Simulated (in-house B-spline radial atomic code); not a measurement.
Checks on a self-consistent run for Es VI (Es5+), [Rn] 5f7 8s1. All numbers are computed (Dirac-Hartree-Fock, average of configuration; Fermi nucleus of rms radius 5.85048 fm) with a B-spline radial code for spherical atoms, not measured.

```csv
orbital,q,ε (Eh),<1/r>,<r²>,small-component weight
1s1/2,2,-5128.35296,140.529,0.000211476,0.15142
2s1/2,2,-995.47333,36.1676,0.00307365,0.036254
2p1/2,2,-961.66086,36.1454,0.00208325,0.036456
2p3/2,4,-757.54646,24.8109,0.00323726,0.029825
3s1/2,2,-262.72943,13.0427,0.0199308,0.01259
3p1/2,2,-247.26983,12.9493,0.0177838,0.012557
3p3/2,4,-198.90773,9.95104,0.023786,0.01062
3d3/2,4,-174.99774,9.83326,0.0177287,0.010475
3d5/2,6,-165.70019,9.27689,0.0193042,0.01001
4s1/2,2,-73.74357,5.58413,0.090979,0.0046778
4p1/2,2,-66.56185,5.47503,0.0899702,0.0045797
4p3/2,4,-53.33732,4.47703,0.114966,0.0038821
4d3/2,4,-42.02446,4.29605,0.11234,0.003651
4d5/2,6,-39.64989,4.10054,0.12005,0.0034788
5s1/2,2,-19.80408,2.50538,0.376894,0.0015725
5p1/2,2,-16.76758,2.39591,0.402618,0.0014751
5p3/2,4,-13.37718,2.02804,0.510142,0.0012251
4f5/2,6,-24.73777,3.84648,0.109463,0.003112
4f7/2,8,-24.09124,3.7734,0.113043,0.0030408
5d3/2,4,-8.80245,1.81353,0.615476,0.0010153
5d5/2,6,-8.27944,1.73773,0.658822,0.00095579
6s1/2,2,-5.22235,1.1,1.67866,0.00042814
6p1/2,2,-4.13628,1.0134,1.94881,0.00037394
6p3/2,4,-3.42609,0.862649,2.51674,0.00029043
5f5/2,3,-3.30966,1.32917,1.10682,0.00059293
5f7/2,4,-3.22954,1.30122,1.15059,0.00057219
8s1/2,1,-1.01676,0.289071,22.5676,4.9156e-05
```

Electron-electron repulsion V_ee = 11726.2515 hartree.

Q: What total energy follows from the eigenvalues?

A: The eigenvalues count the repulsion twice, so E = Σqε - V_ee = -22219.920 - 11726.251 = -33946.171 hartree; the run printed -33946.171.

Q: Does the Dirac virial theorem hold?

A: For a point nucleus E = -2c²Σq·w, with w the small-component weight. Here Σq·w = 0.9025 and c = 137.0360, so the ratio E/(-2c²Σq·w) is 1.001489; the finite nucleus accounts for the departure from 1.

Q: What diamagnetic shielding (Lamb formula) and susceptibility (Langevin formula) do the radii give?

A: σ = (α²/3)Σq<1/r> = 899.543/(3·137.036²) = 15967 ppm, and χ = -0.79199×10⁻⁶·Σq<r²> = -48.91×10⁻⁶ cm³/mol with Σq<r²> = 61.76 bohr². Both are non-relativistic formulas without the paramagnetism of open shells; for so heavy an element the full relativistic shielding is larger by tens of per cent and can be twice as large.

Run time: the calculation behind this took 1.7 s on one thread (processor not recorded).
